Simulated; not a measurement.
Values are calculated unless marked as measured or tabulated.
Species: Nb III. Configuration: [Kr] 4d3. Code: a radial shooting solver on a logarithmic mesh with Libxc functionals. Model: scalar-relativistic Kohn-Sham, LDA (Slater exchange, VWN5 correlation), spin-unpolarised, spherical densities, finite nucleus; Fermi nuclear charge, rms radius 4.324 fm.

Local quantities along the radius. ELF = 1/(1 + alpha^2) is the electron localisation function; alpha = (tau - tau_W)/tau_unif compares the Pauli kinetic energy density with that of the uniform gas. tau is taken from the large components.

r (bohr)    ELF    alpha
0.00122   1.000  0.02139
0.001601  1.000  0.02130
0.002102  1.000  0.02172
0.002759  0.999  0.02274
0.003621  0.999  0.02458
0.004753  0.999  0.02761
0.006239  0.999  0.03249
0.008189  0.998  0.04054
0.01075   0.997  0.05444
0.01411   0.994  0.08021
0.01852   0.983   0.1325
0.02431   0.942   0.2492
0.0319    0.785   0.5236
0.04188   0.465    1.072
0.05497   0.306    1.504
0.07215   0.444    1.119
0.09546   0.706   0.6460
0.1253    0.767   0.5516
0.1645    0.546   0.9125
0.2159    0.280    1.603
0.2834    0.491    1.019
0.3719    0.757   0.5672
0.4882    0.728   0.6105
0.6408    0.335    1.410
0.8411    0.244    1.761
1.104     0.706   0.6448
1.449     0.736   0.5988
1.902     0.436    1.138
2.497     0.124    2.659
3.277     0.028    5.940
4.302     0.004    15.32
5.646     0.000    63.34

On this mesh the ELF has minima near r = 0.055, 0.22, 0.73 bohr, which separate the shells, and maxima near 0.13 (0.77), 0.43 (0.78), 1.3 (0.77).

Timing: the calculation behind this took 0.12 s of wall time on one thread (processor not recorded).
